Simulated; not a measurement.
Exchange energies: the exact (Fock) value of the Kohn-Sham orbitals and density-functional approximations, in hartree. Species: Cd [Kr] 4d10 5s2; Tc [Kr] 4d5 5s2; K4+ [Ne] 3s2 3p3; Md89+ [Ne] 3s2. Method: non-relativistic Kohn-Sham, PBE, spin-polarised, spherical densities, point nucleus; computed with a radial shooting solver on a logarithmic mesh with Libxc functionals. Every spin shell is full or empty, so the densities are truly spherical. Functionals are evaluated on that one density, not self-consistently.

| functional | Cd | Tc | K4+ | Md89+ |
|---|---|---|---|---|
| exact | -148.776 | -124.292 | -31.1389 | -181.691 |
| LDA | -141.50 | -117.90 | -28.735 | -168.03 |
| PBE | -148.20 | -123.79 | -30.965 | -180.62 |
| OPTX | -150.59 | -125.63 | -31.177 | -182.14 |
| AM05 | -142.00 | -118.37 | -29.031 | -169.73 |
| B86b | -148.84 | -124.35 | -31.155 | -181.70 |
| SCAN | -149.08 | -124.57 | -31.220 | -181.95 |
| r2SCAN | -148.68 | -124.22 | -31.133 | -181.33 |
| MVS | -148.91 | -124.36 | -31.062 | -180.76 |

Time and hardware: 4 timed runs behind this took 0.16 to 0.33 s of wall time each, on one thread (processor not recorded).
